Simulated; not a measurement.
Reactions of `[CH3][GeH]([F])[Br]`.

Program: an electronic-structure code. Geometries: PBE0-D4/def2-TZVP. ΔE: electronic, gas phase. CCSD(T)/CBS is the MP2 limit (def2-TZVPP, def2-QZVPP) plus CCSD(T) − MP2 in def2-TZVPP, frozen cores. Functionals use def2-TZVPP. def2 core potentials past Kr. For Br, Ge, Sc, Sn, Zr outer-core shells are correlated without core-valence functions, which leaves a few kJ/mol of doubt a bond. Scalar relativity is left out up to krypton. Each species was taken in one conformer, which may not be the lowest.

```
                                                                                                         reaction  PBE0-D4 (kJ/mol)  MP2/CBS(def2) (kJ/mol)  ωB97M-V (kJ/mol)
                      `[CH3][GeH]([F])[Br]` + `[OH][Sc]([OH])[Cl]` → `[F][GeH]([Cl])[Br]` + `[CH3][Sc]([OH])[OH]`               177                     179               175
                                           `[CH3][GeH]([F])[Br]` + `C[SiH](O)F` → `CO[SiH](C)F` + `[F][GeH2][Br]`                99                     114                99
`[CH3][GeH]([F])[Br]` + `CC(C)(C)[NH][Zr]([F])([F])[F]` → `[CH3][GeH]([F])[NH]C(C)(C)C` + `[F][Zr]([F])([F])[Br]`               -15                     -18               -17
                                                           `[CH3][GeH]([F])[Br]` + `BB` → `[F][GeH2][Br]` + `BBC`                 0                       9                 3
                                             `[CH3][GeH]([F])[Br]` + `BO[SiH3]` → `[CH3][GeH2][Br]` + `BO[SiH2]F`               -79                     -87               -81
              `[CH3][GeH]([F])[Br]` + `N#[C][Sn]([F])([F])[F]` → `[CH3][Ge]([F])([F])[Br]` + `N#[C][SnH]([F])[F]`               -45                     -39               -47
                                          `[CH3][GeH]([F])[Br]` + `O=C=NBCl` → `[CH3][GeH]([F])[N]=C=O` + `ClBBr`                67                      56                64
                                     `[CH3][GeH]([F])[Br]` + `C[CH2][AlH2]` → `[CH3][GeH2][F]` + `[AlH2][CH2]CBr`               135                     135               135
                                            `[CH3][GeH]([F])[Br]` + `C=CCCC` → `[CH3][GeH]([CH3])[Br]` + `C=CCCF`               103                     113               105
                               `[CH3][GeH]([F])[Br]` + `CO[SiH](O)C=O` → `[CH3][GeH]([F])[CH]=O` + `CO[SiH](O)Br`                -9                     -12                -7
```

(1) Give the CCSD(T)/CBS values in the same order. (Estimate.)

Largest T1 diagnostic: 0.016, for `O=C=NBCl`.

## Answers

(1) Computed: 177, 105, -19, 7, -85, -39, 56, 132, 107, -10 kJ/mol.

Wall times of runs on species here (4 to 22 atoms): PBE0-D4/def2-TZVPP single point (30 runs), 0.75 to 15 s each on 2 to 6 threads, plus one NVIDIA H100 GPU for 2 of the runs; B97M-V/def2-TZVPP single point (25 runs), 2.3 to 46 s each on 2 to 6 threads, plus one NVIDIA H100 GPU for 2 of the runs; MP2/def2-QZVPP single point (29 runs), 3.2 to 42 s each on 2 to 6 threads, plus one NVIDIA H100 GPU for 5 of the runs; CCSD(T)/def2-QZVPP single point, 19 s on one NVIDIA H100 GPU, with 2 threads; CCSD(T)/def2-TZVPP single point (30 runs), 2.3 s to 8.4 min each on 2 to 6 threads, plus one NVIDIA H100 GPU for 5 of the runs; PBE0-D4/def2-TZVP vibrational analysis (22 runs), 17 s to 4.7 min each on 2 to 4 threads. They ran on various AMD EPYC and Arm Neoverse processors (where recorded). Some hosts and some GPUs were shared with other jobs. The program was a development build.
